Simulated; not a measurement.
Reactions of `[SiH3]C1O[SiH2]1`.

Calculated with an electronic-structure code (gas phase, PBE0-D4/def2-TZVP geometries, no zero-point term in ΔE). CCSD(T)/CBS adds triple-zeta CCSD(T) − MP2 to the extrapolated MP2 energy (def2 sets, frozen cores). This one scheme is used for every species. DFT in def2-TZVPP. B3LYP here is the variant with VWN-RPA as its local correlation; programs differ in this. def2 core potentials past Kr. For Se, Te outer-core shells are correlated without core-valence functions, which leaves a few kJ/mol of doubt a bond. Scalar relativity is left out up to krypton. Each species was taken in one conformer, which may not be the lowest.

```
                                                                                         reaction  CCSD(T)/CBS(def2) (kJ/mol)
                                             `[SiH3]C1O[SiH2]1` + H₂Se → `[SeH]C1O[SiH2]1` + SiH₄                          36
`[SiH3]C1O[SiH2]1` + `[CH3][Al]([F])[S][SiH3]` → `F[Si@@H]1O[C@H]1[SiH3]` + `[CH3][AlH][S][SiH3]`                          47
                                  `[SiH3]C1O[SiH2]1` + `NC(=O)S` → `O=C([SiH3])S` + `NC1O[SiH2]1`                          63
                                             `[SiH3]C1O[SiH2]1` + H₂Te → `[TeH]C1O[SiH2]1` + SiH₄                           ?
```

Question: Fill in the missing values. (An estimate is asked.)

Answer: Computed: `[SiH3]C1O[SiH2]1` + H₂Te → `[TeH]C1O[SiH2]1` + SiH₄: +24.3 kJ/mol.

Largest T1 diagnostic: 0.017, for `O=C([SiH3])S`.

Wall-clock times of runs on species here (3 to 11 atoms): PBE0-D4/def2-TZVPP single point (12 runs), 0.25 to 4.4 s each; PBE0-D4/def2-TZVP vibrational analysis (8 runs), 1.5 s to 2.2 min each. They ran on 2 to 4 threads of various AMD EPYC, Arm Neoverse and Intel Xeon processors (where recorded). Some hosts were shared, so the times are rough. The program was a development build.
